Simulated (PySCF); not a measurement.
# Radial density of At³⁺ (astatine, charge +3)

BP86, [Xe] 4f14 5d10 6s2 6p2, high-spin 3P determinant. Computed with PySCF 2.14 in aug-cc-pwCVTZ-DK3 with one added diffuse shell each of s, d, f type (12s10p9d6f1g, 138 functions), with scalar relativity by spin-free X2C-1e.

| r (bohr) | 4πr²ρ (e/bohr) | 4πr²(ρα − ρβ) |
| --- | --- | --- |
| 0.0145 | 111.5 | 0.0128 |
| 0.0244 | 112.1 | 0.0300 |
| 0.0411 | 159.4 | 0.0259 |
| 0.0691 | 135.8 | -0.0051 |
| 0.116 | 148.8 | 0.0563 |
| 0.196 | 103.4 | -0.0011 |
| 0.329 | 105.8 | 0.0997 |
| 0.553 | 44.61 | 0.1279 |
| 0.931 | 24.88 | 0.0271 |
| 1.57 | 7.182 | 0.8329 |
| 2.63 | 1.427 | 0.8553 |
| 4.43 | 0.03919 | 0.0343 |
| 7.45 | 8.479e-05 | 0.0001 |

Densities and radii are taken from the X2C orbitals without a picture-change correction, which distorts them close to the nucleus.

Spin-orbit coupling is strong in this species (close to jj coupling), so the high-spin LS determinant is a model state, not a physical level.

Task: Where is the radial spin density 4πr²(ρα − ρβ) most negative, and why is it negative at all?

Result: Around r = 0.0691 bohr, down to -0.0051 e/bohr: exchange with the open shell polarises the paired shells in an unrestricted calculation.

The PySCF run behind this took 5.7 s of wall time on one thread of Intel Xeon 6975P-C. The host was shared, so the time is rough. Work shared with other runs, such as the integrals, isn't counted.
